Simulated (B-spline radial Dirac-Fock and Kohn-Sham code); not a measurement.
**How the binding energies of U²⁰⁺ add up**

System: uranium as U²⁰⁺ in the configuration [Xe] 4f14 5d4; nuclear rms radius 5.8571 fm (A = 238).

The computed values come from a radial finite-basis atomic code: Dirac-Fock (average of configuration) total-energy differences with a finite nucleus, the Breit interaction including its frequency dependence, and self-energy and vacuum-polarisation corrections. Electron correlation is not included. Energies are counted from the vacuum level.

All terms are in eV, carry their sign (relaxation lowers the binding energy) and add up to the binding energy; ⟨r⟩ is the mean radius of the orbital in the initial state.

```csv
subshell,−ε (Koopmans),relaxation,Breit,self-energy,vacuum polarisation,binding energy,⟨r⟩ (bohr)
K,116879.4,-94.00,-480.03,-341.26,85.14,116049.2,0.014
L1,22373.5,-52.36,-59.63,-55.76,13.40,22219.1,0.057
L2,21564.2,-58.12,-98.52,-4.86,1.56,21404.2,0.046
L3,17732.2,-52.12,-52.71,-5.11,-0.40,17621.8,0.056
M1,6052.9,-25.83,-11.90,-13.11,3.14,6005.2,0.147
M2,5686.0,-27.38,-20.00,-1.48,0.40,5637.6,0.138
M3,4793.1,-24.16,-10.01,-1.36,-0.12,4757.4,0.156
M4,4214.5,-27.75,-8.83,0.83,-0.14,4178.6,0.135
M5,4034.7,-26.68,-5.85,0.37,-0.13,4002.4,0.141
N1,1899.6,-8.05,-2.85,-3.50,0.84,1886.1,0.319
N2,1732.9,-8.20,-4.82,-0.33,0.10,1719.6,0.318
N3,1495.9,-6.71,-2.13,-0.30,-0.04,1486.7,0.352
N4,1228.6,-7.05,-1.60,0.25,-0.04,1220.1,0.349
N5,1184.5,-6.61,-0.88,0.13,-0.04,1177.1,0.359
N6,833.8,-7.35,-0.16,0.22,-0.03,826.5,0.347
N7,822.4,-7.11,0.16,0.17,-0.03,815.6,0.352
O1,736.1,-1.17,-0.77,-0.94,0.23,733.4,0.649
O2,664.4,-1.15,-1.22,-0.08,0.03,661.9,0.668
O3,601.7,-0.88,-0.53,-0.07,-0.01,600.2,0.729
"O4,5",491.7,-0.70,-0.24,0.05,-0.01,490.8,0.797
```

For the deepest level, K (1s), the Breit terms make up -0.414 % of the binding energy, QED -0.221 % and orbital relaxation -0.081 %.

Spin-orbit splittings: 2p 3782.4 eV, 3p 880.1 eV, 3d 176.3 eV, 4p 232.9 eV, 4d 43.03 eV, 4f 10.90 eV, 5p 61.77 eV.

Going to the tabulated ground configuration of the next ion removes an electron from O4,5 (5d), computed at 490.8 eV. NIST lists 497 ± 4 eV as the ionisation energy of this species (theoretical), +6.15 eV from the computed value. Where a p, d or f shell is open in either ion the computed value averages over both j values and all terms, while the table refers to the lowest levels; that difference holds spin-orbit splitting (largest in heavy or highly charged ions), term energies where several electrons share open shells, and correlation, and it can reach 10 % or more.
